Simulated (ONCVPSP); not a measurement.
**What the settings do to the ONCV potential of Ac (Z = 89)**

Base potential:

Ac (Z = 89), optimised norm-conserving Vanderbilt (ONCV), made with ONCVPSP 4.0.1 (PBE, scalar-relativistic). Core [Xe] 4f14 5d10, reference 6s2 6p6 6d1 7s1.5 7p0.5. Waves: 6s+7s: rc 2.50 bohr, ncon 4, nbas 8, qcut 4.3 1/bohr, 2 projectors; 6p+7p: rc 3.00 bohr, ncon 3, nbas 8, qcut 4.1 1/bohr, 2 projectors; 6d: rc 3.65 bohr, ncon 3, nbas 8, qcut 5.2 1/bohr, 2 projectors, debl 2.4 Ha; f scattering state at 0.23 Ha: rc 3.15 bohr, ncon 5, nbas 8, qcut 3.1 1/bohr, 1 projector. Local part: polynomial inside 1.95 bohr (lpopt 5, dvloc0 0 Ha). Core correction: Teter function, fcfact 3.5, rcfact 1.65.

In the f channel the program set the typed energies aside and used -0.021 Ha.

All-electron outer shells of the reference configuration (PBE, scalar-relativistic, ld1.x):

| shell | level (eV) | outermost node (bohr) | outermost maximum (bohr) |
| --- | --- | --- | --- |
| 5d | -80.80 | 0.45 | 0.86 |
| 6s | -41.26 | 0.84 | 1.45 |
| 6p | -20.78 | 0.95 | 1.75 |
| 7s | -4.34 | 1.90 | 3.71 |
| 6d | -2.74 | 1.17 | 2.62 |
| 7p | -1.49 | 2.39 | 5.20 |

Cutoffs, loose and tight: the cutoffs (Ha) at which the residual kinetic energy of the hardest occupied pseudo-wave falls to 1 and 0.1 mHa per electron. They do not see the model core or the augmentation charge, which bear on the density cutoff. Test errors are all-electron minus pseudo excitation energies from the reference, over the configurations 6s2 6p6 6d1 7s2 7p0; 6s2 6p6 6d1 7s1 7p0; 6s2 6p6 6d1 7s0 7p0; 6s2 6p6 6d1 7s1 7p1. A dash means not determined; rows that change the core or the reference have their own tests.

For the base: The cutoffs count occupied waves only; projector 1 of the f channel, the hardest unoccupied one, needs 26 Ha at the loose tolerance.

```tsv
change	outcome	cutoff, loose	cutoff, tight	bound ghosts	GHOST(+) flags above zero	largest test error (meV)
base	generated, projector energies reset by the program	7.1 Ha	9.0 Ha	none	s	-30
s: qcut 3; p: qcut 2.8; d: qcut 3.6; f: qcut 2.1	generated, projector energies reset by the program	9.3 Ha	27 Ha	none	s	-36
s: qcut 3.6; p: qcut 3.4; d: qcut 4.3; f: qcut 2.6	generated, projector energies reset by the program	5.8 Ha	23 Ha	none	s	-32
d: qcut 5.3	generated, projector energies reset by the program	7.1 Ha	9.0 Ha	none	s	-30
s: qcut 5.4; p: qcut 5.1; d: qcut 6.5; f: qcut 3.9	failed: ERROR pspot: first pseudo wave function has node, program will stop	–	–	–	–	–
s: qcut 6.2; p: qcut 5.9; d: qcut 7.4; f: qcut 4.4	failed: ERROR pspot: first pseudo wave function has node, program will stop	–	–	–	–	–
```

Question: What comes out with this change to the base: s: qcut 4.9; p: qcut 4.7; d: qcut 6; f: qcut 3.6?

Answer: outcome: generated, projector energies reset by the program; cutoff, loose: 8.4 Ha; cutoff, tight: 10 Ha; bound ghosts: none; GHOST(+) flags above zero: s; largest test error (meV): -29.

Time and hardware: 7 timed runs behind this (2 unconverged or failed) lasted 1.2 to 5.3 s of wall time each (median 5 s), on one thread (processor not recorded).
